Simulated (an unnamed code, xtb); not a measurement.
One start relaxed at several levels (xtb for GFN2-xTB, else the unnamed code in def2-TZVP; the unnamed code runs unrestricted): C3H9Ge (intended: SMILES C[CH][CH2][GeH3]), positions of C2 and Ge4 exchanged.

```xyz
13

C     -1.0518     1.2128    -1.0073
C      0.3942    -1.6298     0.9232
C      0.7429     0.3375     0.5724
Ge     0.3267     0.7320    -0.7657
H     -1.1968     1.5013    -2.0454
H     -1.2816     2.0716    -0.3698
H     -1.7897     0.4378    -0.7595
H      0.9686     0.5150    -1.6040
H      1.8125     0.4788     0.7303
H      0.1976     0.8919     1.3369
H      1.2988    -2.4859     0.0968
H     -0.9997    -2.0141     0.5376
H      0.5781    -2.0487     2.3543
```
Charge 0, spin multiplicity 2.

Bonds are judged by distance (1.2 times the sum of covalent radii, 1.32 for bridging hydrogen, 1.5 where pieces are held stiffly; atoms across a flat four-ring of two O, N, S or halogen bridges, and doubly bridged s-block atoms, are not joined).

The multiplicity alone is fixed; the levels may sit in different spatial states.

```csv
level,first stationary point,lowering from it (kcal/mol),final structure,point group,C–C bonds (Å),C–Ge bonds (Å),C–H bonds (Å),lowest mode (cm⁻¹),"rough cost (core-s, shared machine)"
GFN2-xTB,minimum,0.0,C[CH2][GeH][CH3],C1,1.516,2.022 to 2.044,1.086 to 1.091,42,-
PBE,minimum,0.0,C[CH2][GeH][CH3],C1,1.533,1.985 to 1.995,1.097 to 1.103,50,400
PBE0,minimum,0.0,C[CH2][GeH][CH3],C1,___,___,___,53,1000
```

**Question.** Estimate the withheld PBE0 entries.

**Answer.** 
- PBE0, C–C bonds (Å): 1.525
- PBE0, C–Ge bonds (Å): 1.967 to 1.975
- PBE0, C–H bonds (Å): 1.090 to 1.095

GFN2-xTB: The intended structure (SMILES C[CH][CH2][GeH3]) lies 19.4 kcal/mol higher at this level.
GFN2-xTB: This xTB method has no spin polarisation; the multiplicity only sets the occupations.
PBE: The intended structure (SMILES C[CH][CH2][GeH3]) lies 18.7 kcal/mol higher at this level.
PBE, PBE0: At the end point <S²> = 0.75.
PBE0: The intended structure (SMILES C[CH][CH2][GeH3]) lies 18.4 kcal/mol higher at this level.
